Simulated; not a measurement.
All-electron atom: Po14+ in [Xe] 4f14 5d2 (the NIST ground configuration).

Method: Dirac Kohn-Sham, LB94 model potential, spin-unpolarised, spherical densities, finite nucleus; open shells fill j = l - 1/2 first; Fermi nuclear charge, rms radius 5.5628 fm; computed with a radial shooting solver on a logarithmic mesh with Libxc functionals.

Energy parts (eV):
| part | energy |
|---|---|
| kinetic | 710260.97 |
| electron-nucleus | -1515353.04 |
| Hartree | 212380.03 |
(The LB94 potential has no energy functional, so no total or exchange-correlation energy is given.)

Orbitals (lengths in bohr, moments of r in powers of bohr):
orbital  occ.  eigenvalue (eV)       <r^4>
1s1/2       2        -93613.43   3.122e-07
2s1/2       2        -17133.37  0.00004416
2p1/2       2        -16501.96  0.00002580
2p3/2       4        -14027.19  0.00004289
3s1/2       2        -4376.270    0.001585
3p1/2       2        -4085.588    0.001363
3p3/2       4        -3529.817    0.001975
3d3/2       4        -3048.457    0.001283
3d5/2       6        -2930.787    0.001433
4s1/2       2        -1228.035     0.03426
4p1/2       2        -1100.583     0.03568
4p3/2       4        -963.0477     0.05053
4d3/2       4        -753.9551     0.05633
4d5/2       6        -728.1067     0.06227
4f5/2       6        -455.9271     0.07944
4f7/2       8        -449.7332     0.08347
5s1/2       2        -436.1659      0.6324
5p1/2       2        -388.6610      0.7646
5p3/2       4        -356.3757       1.040
5d3/2       2        -283.8702       1.604
5d5/2       0        -278.5795       1.732

The highest occupied level is 5d3/2 at -283.87 eV. Summed over all electrons, <r^2> = 15.26 bohr^2, which gives a Langevin (diamagnetic) susceptibility term of -12.1 x 10^-6 cm^3/mol.

Cost: the run behind this needed 0.12 s of wall time on one thread (processor not recorded).
